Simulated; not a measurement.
Consider the redistribution: `BB[SiH3]` + `C[SiH2][NH][GeH3]` → `[SiH3][NH][GeH3]` + `BB[SiH2]C`.

Gas-phase electronic energies from the program, PBE0-D4/def2-TZVP geometries. CCSD(T)/CBS is the MP2 limit (def2-TZVPP, def2-QZVPP) plus CCSD(T) − MP2 in def2-TZVPP, frozen cores. For Ge outer-core shells are correlated without core-valence functions, which leaves a few kJ/mol of doubt a bond. Scalar relativity is left out up to krypton. Each species was taken in one conformer, which may not be the lowest.

`BB[SiH3]`:

```xyz
9

B    -0.522    1.400   -0.879
B     0.471    0.713    0.183
Si    0.176   -1.259    0.539
H    -0.293    1.389   -2.058
H    -1.584    1.854   -0.551
H     1.369    1.211    0.799
H     1.429   -1.995    0.207
H    -0.109   -1.441    1.991
H    -0.938   -1.872   -0.231
```

`C[SiH2][NH][GeH3]`:

Cartesian coordinates in Å:
```
C -2.193 -0.527 -0.402
Si -0.662 0.536 -0.482
N 0.498 0.072 0.704
Ge 2.320 -0.037 0.497
H -2.917 -0.216 -1.161
H -1.948 -1.579 -0.566
H -2.679 -0.439 0.574
H -1.088 1.963 -0.346
H 0.021 0.394 -1.798
H 0.195 0.069 1.667
H 2.586 -0.438 -0.960
H 2.849 -1.104 1.472
H 3.019 1.305 0.802
```

`[SiH3][NH][GeH3]`:

Cartesian coordinates in Å:
```
Si -0.792 -0.967 -0.972
N -0.536 0.030 0.404
Ge 0.974 0.991 0.825
H 0.103 -0.471 -2.050
H -2.212 -0.887 -1.412
H -0.485 -2.410 -0.749
H -1.195 -0.060 1.164
H 1.680 1.302 -0.501
H 1.919 0.193 1.747
H 0.544 2.279 1.546
```

`BB[SiH2]C`:

Z-matrix (Å, degrees):
```
Si
B 1 2.029
C 1 1.879 2 111.8
H 1 1.495 2 105.0 3 -119.8
H 1 1.491 2 113.2 3 124.1
B 2 1.605 1 115.0 3 -130.7
H 2 1.197 1 115.2 3 49.4
H 3 1.092 1 110.6 2 -57.1
H 3 1.092 1 110.9 2 62.9
H 3 1.092 1 110.5 2 -177.4
H 6 1.201 2 122.8 1 -84.9
H 6 1.202 2 120.8 1 88.0
```

```json
{"species": "`BB[SiH3]`", "CCSD(T)/CBS(def2) energy (Eh)": "-342.20223"}
{"species": "`C[SiH2][NH][GeH3]`", "CCSD(T)/CBS(def2) energy (Eh)": "-2463.39859"}
{"species": "`[SiH3][NH][GeH3]`", "CCSD(T)/CBS(def2) energy (Eh)": "-2424.11992"}
{"species": "`BB[SiH2]C`", "CCSD(T)/CBS(def2) energy (Eh)": "-381.47767"}
```

(1) Work out ΔE.

Largest T1 diagnostic among the species: 0.015.

Answers

(1) ΔE = (-2424.11992) + (-381.47767) − (-342.20223) − (-2463.39859) = 0.00323 Eh = +2.0 kcal/mol.

Leaving LDA and LC-ωPBE aside and taking each functional with its dispersion term where it has one, the values, not all of them listed here, spread over 0.4 kcal/mol, from PBE-D4 to B97M-V.

Wall-clock times of runs on species here (9 to 13 atoms): PBE-D4/def2-TZVPP single point (4 runs), 1.4 to 4 s each; LC-wPBE/def2-TZVPP single point (3 runs), 1.5 to 4.1 s each; B97M-V/def2-TZVPP single point (4 runs), 4.1 to 15 s each; MP2/def2-QZVPP single point (4 runs), 9.5 to 37 s each; PBE0-D4/def2-TZVP vibrational analysis (4 runs), 47 s to 3.5 min each; CCSD(T)/def2-TZVPP single point (4 runs), 16 s to 10 min each. They ran on 2 to 4 threads of various Arm Neoverse and Intel Xeon processors (where recorded). Some hosts were shared with other jobs. The program was a development build.
